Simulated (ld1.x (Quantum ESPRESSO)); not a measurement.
# arsenic: TM pseudisation with PBE, fully relativistic reference atom.

arsenic (As), norm-conserving Troullier–Martins (Kleinman–Bylander form), made with ld1.x (Quantum ESPRESSO) 7.5 (PBE, fully relativistic). Core [Ar] 3d10, reference 4s2 4p2.75 (charge +0.25). Waves: 4s (bound): rc 1.65 bohr; 4p (bound): rc 1.60 bohr. Local part: all-electron potential smoothed inside 1.20 bohr (lloc = -1). Core correction: Bessel-smoothed model core inside 0.85 bohr.

Open shells are filled in proportion to 2j + 1 (rel_dist='average').

What the tests gave:

```json
{"Cutoffs needed": "35 Ry and 50 Ry (the cutoffs (Ry, on a coarse ladder) from which the occupation-weighted sum of valence levels, in a spherical-Bessel basis at the reference potential, stays within 10 and 1 mRy of its value at 400 Ry)", "Ghost test": "ghost state, extra bound levels that the all-electron valence spectrum of the same l lacks: s at -34.7 eV; a true bound ghost makes a file unfit for plane-wave use (spherical-Bessel basis up to 400 Ry, 20 bohr box)", "Configuration tests": "1 of 7 tests not solved or not reliable; not counted: 4s1 4p0 (solver errors, printed error +14.4 eV)"}
```

Generation and tests took about 2 s on one core of a shared server CPU.
